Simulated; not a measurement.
## One elementary step

Start structure (CH7AlSSi, closed shell), relaxed at PBE0-D4/def2-TZVP:

```
11
angstrom
Al -0.3150 -0.1852 -0.4178
Si 0.4559 -0.2164 1.9105
S -1.8587 -1.6269 -1.0004
H -1.9524 -2.1761 0.2220
C 0.3373 1.0253 -1.7966
H 1.9194 -0.4934 1.9962
H -0.2446 -1.2587 2.7142
H 0.2234 1.0966 2.5799
H 0.1535 2.0680 -1.5180
H -0.1379 0.8455 -2.7637
H 1.4193 0.9212 -1.9262
```

The step: CH₇AlSSi ([CH3][Al]([SiH3])[SH]) → CH₃AlS ([CH3][Al][S]) + SiH₄; bonds formed: Si2–H4; bonds broken: Al1–Si2, S3–H4. Program: an electronic-structure code. Basis: def2-TZVPP and def2-QZVPP. Cores are frozen in the correlated methods. Extrapolation: Hartree–Fock as exp(−7.88 √X), correlation as X^−2.97. Energies below are by CCSD(T) at an estimated basis limit (MP2 extrapolated from triple and quadruple zeta, plus CCSD(T) − MP2 in triple zeta).

Task: What are the electronic barrier and the energy of the step, from the start structure to the end structure? (Judge from chemistry; the value comes from the calculation.)

Result: By the calculation: Barrier 1.922 eV; step energy 0.938 eV (uphill); reverse barrier, their difference, 0.985 eV. Barrier and step energy count from the start structure, the reverse barrier from the end structure.

The saddle point: One imaginary mode of 1028i cm⁻¹.
| pair | start (Å) | saddle (Å) | end (Å) |
| --- | --- | --- | --- |
| Si2–H4 | 3.53 | 1.80 | 1.50 |
| Al1–Si2 | 2.45 | 2.70 | 3.51 |
| S3–H4 | 1.34 | 1.88 | 3.18 |

Zero-point energy (harmonic, PBE0-D4): ZPE is 1.894 eV at the start and 1.817 eV at the saddle, so the barrier goes from 1.922 to 1.846 eV.

No T1 diagnostic of these runs exceeds 0.018.

Labels in which every atom is bracketed show which atoms are joined, not bond orders.

For scale, one of the runs: CCSD(T)/def2-TZVPP, 255 basis functions, launched by `dft run in.yaml --threads 4 --pin off --events-out ev --progress --plain --max-ram 9574MiB`. The run took 90 s on 4 CPU threads of an Arm Neoverse V1 (shared host), with 5 GiB of host memory at its peak.
